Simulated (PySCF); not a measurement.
SnH2Me(OAc), C₃H₈O₂Sn.
Geometry (PBE0-D3(BJ)/def2-SVP, Å), atoms numbered from 1 in this order:
```xyz
14
C3H8O2Sn angstrom
Sn     0.7862    1.1498    0.5325
H      0.6873    1.0873    2.2352
H      2.3572    1.0417   -0.1253
C     -0.3367    2.7809   -0.2860
H      0.0801    3.7403    0.0525
H     -1.3829    2.7069    0.0427
H     -0.3027    2.7415   -1.3834
O     -0.3741   -0.3825   -0.2692
C      0.1472   -1.5120    0.1373
C     -0.5625   -2.7450   -0.3427
O      1.1352   -1.5339    0.8547
H     -0.0480   -3.6433    0.0159
H     -0.6053   -2.7421   -1.4414
H     -1.6005   -2.7333    0.0205
```

Level of theory: PySCF 2.14.0, PBE0-D3(BJ)/def2-SVP geometry optimisation, gas phase, def2 core potentials past Kr.

Which atoms are bound to Sn1, and at what distances?

4 atoms: H3 1.707 Å, H2 1.707 Å, O8 2.083 Å, C4 2.143 Å. The nearest atom not counted as bound is H6, at 2.71 Å (others tie with it).

List the angles at Sn1.

```csv
angle,degrees,distance of the outer atoms (Å)
H2–Sn1–H3,115.8,2.89
H3–Sn1–C4,112.5,3.21
H2–Sn1–C4,112.2,3.21
H2–Sn1–O8,109.0,3.09
H3–Sn1–O8,108.5,3.08
C4–Sn1–O8,97.0,3.16
```

Describe the arrangement about Sn1 in numbers.

Angles from 97.0° to 115.8°; τ4 = (360° − α − β)/141° = 0.93 with α and β the two widest (0 for a square, 1 for a tetrahedron).

What are the other bond lengths?

C4–H5, C4–H6, C4–H7 1.099 Å; O8–C9 1.309 Å; C9–C10 1.501 Å; C9–O11 1.221 Å; C10–H12, C10–H13, C10–H14 1.098 Å.

Give some angles away from the centre.

Sn1–O8–C9 107.1°, O8–C9–C10 114.9°, O8–C9–O11 121.3°, C10–C9–O11 123.7°.

What are the rotational constants (commonest isotopes, rigid rotor)?

A = 5420, B = 1144, C = 971.4 MHz: a near-prolate asymmetric top.

Point group: near Cs, missed by 0.10 Å at most; the miss may be what the optimiser left on a soft mode. Charge 0, singlet. No frequency check.

One conformer stands for the species.

The PBE0-D3(BJ)/def2-SVP geometry optimisation behind this (14 atoms in its input) needed 59 s of wall time on one thread of Arm Neoverse V2, with a peak memory of 0.56 GiB. The host was shared, so the time is rough.
